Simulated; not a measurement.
A nudged elastic band was laid between two geometries of CH₆AlBO (10 atoms, charge 0, multiplicity 1).

These are results of RKS PBE0-D4/cc-pVDZ, not measurements.

```yaml
movable_images: 7
climbing_image: yes
spring: 5.0 eV/Å²
optimiser: quadratic models (default)
start_path: IDPP
force_threshold: 0.03 eV/Å
iteration_limit: 36
end_points: relaxed
```

Image 0:

```xyz
10
Properties=species:S:1:pos:R:3
B -2.193 0.999 -1.027
Al -0.197 0.292 -0.850
O 0.255 -0.279 0.722
C 1.453 -0.806 1.218
H -2.491 2.158 -0.842
H -3.115 0.276 -1.335
H 0.921 0.232 -1.999
H 1.290 -1.827 1.607
H 2.252 -0.858 0.453
H 1.825 -0.188 2.055
```

Image 8:

```xyz
10
Properties=species:S:1:pos:R:3
B -2.194 0.999 -1.028
Al -0.196 0.297 -0.848
O 0.258 -0.275 0.722
C 1.454 -0.808 1.218
H -3.111 0.278 -1.356
H -2.499 2.153 -0.826
H 0.922 0.241 -1.997
H 1.288 -1.833 1.596
H 2.256 -0.853 0.456
H 1.822 -0.198 2.063
```

(1) Which bonds break or form, and what moves?

(2) Give the energies along the band, and the barrier.

(3) What is the geometry of the highest image?

(4) What are the harmonic wavenumbers there?

The band took 7 iterations and of the order of 4 core-minutes.

## Answers

(1) No bond is made or broken. The dihedral H6–B1–Al2–O3 goes from -90 to 90°. The two ends are copies of one structure, up to a mirror image or an exchange of like atoms.

(2) The forces met the threshold. The highest image is number 4 of 0 to 8, 1.7 kcal/mol above the ends, which have the same energy within 2 meV. A vibrational analysis at the climbing image gives one clearly imaginary mode, 140i cm⁻¹: a first-order saddle point.

```tsv
image	path coordinate (Å)	energy (kcal/mol)	dihedral H6–B1–Al2–O3 (°)
0	0.00	0.0	-90
1	0.52	0.2	-69
2	1.04	0.9	-46
3	1.56	1.5	-23
4	2.09	1.7	0
5	2.61	1.5	23
6	3.13	0.9	46
7	3.65	0.2	69
8	4.17	0.0	90
```

(3) 
```xyz
10
Properties=species:S:1:pos:R:3
B -2.178 1.148 -0.960
Al -0.137 0.533 -0.727
O 0.197 -0.484 0.637
C 1.393 -1.059 1.083
H -2.545 1.859 -1.870
H -3.035 0.798 -0.182
H 1.127 0.891 -1.647
H 1.301 -2.159 1.109
H 2.261 -0.804 0.445
H 1.617 -0.723 2.111
```

(4) 140i, 114, 117, 133, 217, 436, 517, 582, 665, 740, 833, 1140, 1164, 1175, 1207, 1464, 1467, 1475, 1862, 2573, 2663, 3000, 3076, 3091 cm⁻¹.

Time of the run: 3.9 min on 1 thread of Intel(R) Xeon(R) Platinum 8488C (Sapphire Rapids), on a shared host, peak memory 0.26 GiB.
